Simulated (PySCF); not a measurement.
Field gradients from PBE0/pcSseg-1 densities (PySCF, non-relativistic) at GFN2-xTB geometries, isolated species, one conformer each; χzz is the principal value of largest magnitude, with Q(14N) = 0.02044 b, Q(35Cl) = −0.0817 b. GFN2-xTB bond lengths can be off by several hundredths of an ångström, more for odd bonds, and the gradients follow them. A larger basis could move these couplings by a tenth or more.

Task: Rank these 14N sites by the size of the quadrupole coupling, smallest first.
A. N5 (pyrrole-type nitrogen) in `[CH3:1][c:2]1[cH:3][cH:4][n:5]([SiH3:6])[n:7]1`
B. The silicon-bound nitrogen of `CN[Si@@]1(C[SiH3])CCCO1`
C. The silicon-bound nitrogen of `C1=C[SiH2]N(C2=CC2)C1`
D. The silicon-bound nitrogen of `C=C1CN(C2=CC2)[SiH2]1`
E. The pyrrole-type nitrogen of `c1ccn([C@H]2C[SiH2]2)c1`

Result: A (2.709 MHz), E (2.908 MHz), D (4.302 MHz), C (4.508 MHz), B (5.007 MHz).

Task: These 35Cl couplings (χzz in MHz, η) are listed in rising order: (-78.50, 0.12); (-72.56, 0.12); (-65.23, 0.37); (-44.50, 0.04); (-39.83, 0.04). Assign them to: the silicon-bound chlorine of `C=C[SiH2][Si@@H]([SiH3])Cl`; the vinyl chlorine of `C/C1=C/C(Cl)=C\C=C/[SiH2]C1`; Cl5 (silicon-bound chlorine) in `[CH2:1]=[CH:2][CH2:3][Si@H:4]([Cl:5])[C:6]1=[C:7]([Cl:8])[CH2:9][CH2:10]1`; the vinyl chlorine of `CO/C(Cl)=C\C#N`; the chlorine bonded to C of `C[C@](F)(CC(F)(F)F)C(=O)Cl`.

Result: -78.50 MHz, η 0.12: the vinyl chlorine of `CO/C(Cl)=C\C#N`; -72.56 MHz, η 0.12: the vinyl chlorine of `C/C1=C/C(Cl)=C\C=C/[SiH2]C1`; -65.23 MHz, η 0.37: the chlorine bonded to C of `C[C@](F)(CC(F)(F)F)C(=O)Cl`; -44.50 MHz, η 0.04: the silicon-bound chlorine of `C=C[SiH2][Si@@H]([SiH3])Cl`; -39.83 MHz, η 0.04: Cl5 (silicon-bound chlorine) in `[CH2:1]=[CH:2][CH2:3][Si@H:4]([Cl:5])[C:6]1=[C:7]([Cl:8])[CH2:9][CH2:10]1`.

All sites together:

| nucleus | site | Vzz (au) | η | χzz (MHz) |
| --- | --- | --- | --- | --- |
| 14N | the silicon-bound nitrogen of C=C1CN(C2=CC2)[SiH2]1 | -0.896 | 0.45 | -4.302 |
| 14N | the silicon-bound nitrogen of C1=C[SiH2]N(C2=CC2)C1 | -0.939 | 0.45 | -4.508 |
| 14N | N5 (pyrrole-type nitrogen) in [CH3:1][c:2]1[cH:3][cH:4][n:5]([SiH3:6])[n:7]1 | 0.564 | 0.84 | 2.709 |
| 14N | the pyrrole-type nitrogen of c1ccn([C@H]2C[SiH2]2)c1 | -0.605 | 0.31 | -2.908 |
| 14N | the silicon-bound nitrogen of CN[Si@@]1(C[SiH3])CCCO1 | -1.043 | 0.39 | -5.007 |
| 35Cl | the silicon-bound chlorine of C=C[SiH2][Si@@H]([SiH3])Cl | 2.318 | 0.04 | -44.50 |
| 35Cl | the vinyl chlorine of C/C1=C/C(Cl)=C\C=C/[SiH2]C1 | 3.780 | 0.12 | -72.56 |
| 35Cl | Cl5 (silicon-bound chlorine) in [CH2:1]=[CH:2][CH2:3][Si@H:4]([Cl:5])[C:6]1=[C:7]([Cl:8])[CH2:9][CH2:10]1 | 2.075 | 0.04 | -39.83 |
| 35Cl | the vinyl chlorine of CO/C(Cl)=C\C#N | 4.089 | 0.12 | -78.50 |
| 35Cl | the chlorine bonded to C of C[C@](F)(CC(F)(F)F)C(=O)Cl | 3.398 | 0.37 | -65.23 |

Cost: 10 timed runs behind this (PBE0/pcSseg-1 NMR shielding; inputs of 11 to 24 atoms) took 13 s to 3 min of wall time each (median 59 s), on one thread of various Arm Neoverse and Intel Xeon processors (where recorded). Some hosts were shared, so the times are rough.
